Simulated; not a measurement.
All-electron atom: neutral meitnerium in [Rn] 5f14 6d7 7s2 (a chosen configuration; the ground configuration is not known).

Method: scalar-relativistic Kohn-Sham, LDA (Slater exchange, Perdew-Wang correlation), spin-polarised, spherical densities, finite nucleus; open shells are filled with parallel spins first (spin-orbit coupling, left out, can overturn this in heavy ions); Fermi nuclear charge, rms radius 6.02 fm (estimated from 0.836 A^(1/3) + 0.57 fm); hard spherical wall at 2.5 bohr; computed with a radial shooting solver on a logarithmic mesh with Libxc functionals.

Energy parts (eV):
part                       energy
total                 -1185371.26
kinetic                1533576.26
electron-nucleus      -3132339.91
Hartree                 430538.46
exchange-correlation    -17146.07

Orbitals (lengths in bohr, moments of r in powers of bohr):
| orbital | occ. | eigenvalue (eV) | <1/r> |
|---|---|---|---|
| 1s up | 1 | -178300.3 | 174.3 |
| 1s down | 1 | -178300.3 | 174.3 |
| 2s up | 1 | -35776.46 | 41.18 |
| 2s down | 1 | -35776.32 | 41.18 |
| 2p up | 3 | -27407.82 | 30.21 |
| 2p down | 3 | -27407.69 | 30.21 |
| 3s up | 1 | -9480.188 | 14.78 |
| 3s down | 1 | -9480.115 | 14.78 |
| 3p up | 3 | -7237.954 | 11.80 |
| 3p down | 3 | -7237.881 | 11.80 |
| 3d up | 5 | -5792.156 | 10.68 |
| 3d down | 5 | -5792.048 | 10.68 |
| 4s up | 1 | -2630.798 | 6.476 |
| 4s down | 1 | -2630.672 | 6.475 |
| 4p up | 3 | -1904.312 | 5.342 |
| 4p down | 3 | -1904.190 | 5.342 |
| 4d up | 5 | -1354.174 | 4.789 |
| 4d down | 5 | -1354.034 | 4.789 |
| 4f up | 7 | -831.1412 | 4.438 |
| 4f down | 7 | -831.0086 | 4.438 |
| 5s up | 1 | -630.9183 | 3.057 |
| 5s down | 1 | -630.6461 | 3.057 |
| 5p up | 3 | -390.7871 | 2.522 |
| 5p down | 3 | -390.5273 | 2.522 |
| 5d up | 5 | -193.7004 | 2.140 |
| 5d down | 5 | -193.4144 | 2.140 |
| 5f up | 7 | -14.1691 | 1.651 |
| 5f down | 7 | -13.6187 | 1.657 |
| 6s up | 1 | -78.8430 | 1.332 |
| 6s down | 1 | -77.8039 | 1.338 |
| 6p up | 3 | -19.6756 | 1.036 |
| 6p down | 3 | -18.0868 | 1.040 |
| 6d up | 5 | 30.2417 | 0.8527 |
| 6d down | 2 | 32.0935 | 0.8538 |
| 6f up | 0 | 82.0298 | 0.8337 |
| 6f down | 0 | 83.7540 | 0.8294 |
| 7s up | 1 | 47.0786 | 0.8568 |
| 7s down | 1 | 48.6572 | 0.8537 |
| 7p up | 0 | 86.6486 | 0.9063 |
| 7p down | 0 | 87.9914 | 0.9044 |
| 7d up | 0 | 138.5409 | 0.9632 |
| 7d down | 0 | 139.8271 | 0.9636 |

The highest occupied level is 7s down at 48.657 eV. The spin density at the nucleus is -64.0 e/bohr^3 (1s -1.8, 2s -8.4, 3s 2.4, 4s 3.5, 5s -0.7, 6s -104.0, 7s 44.9). The density falls to 0.001 e/bohr^3 at r = 2.45 bohr. The pressure on the wall is 5610 GPa. Spin moment in Bohr magnetons: 3. The electron density at the nucleus is 3.06e+07 e/bohr^3 (large components only). Summed over all electrons, <r^2> = 54.17 bohr^2, which gives a Langevin (diamagnetic) susceptibility term of -42.9 x 10^-6 cm^3/mol.

Time and hardware: the run behind this took 0.37 s (wall time) on one thread (processor not recorded).
